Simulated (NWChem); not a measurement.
```tsv
	SMILES	formula	geometry optimised at
A	C1OC[SiH]1F	C2H5FOSi	PBE0/def2-SVP
B	[SiH2](C)C(=O)O	C2H6O2Si	B3LYP/6-31G* (spherical d)
C	F[Si@H]1CCO1	C2H5FOSi	PBE0/def2-SVP
D	F/C=C/O[SiH3]	C2H5FOSi	PBE0/def2-SVP
```

Rank by dipole moment, lowest first, as NWChem gives it at PBE/def2-TZVP. Flexible species stand in one conformer each, which need not be the lowest.

A (0.25 D), B (0.89 D), D (1.52 D), C (2.30 D)
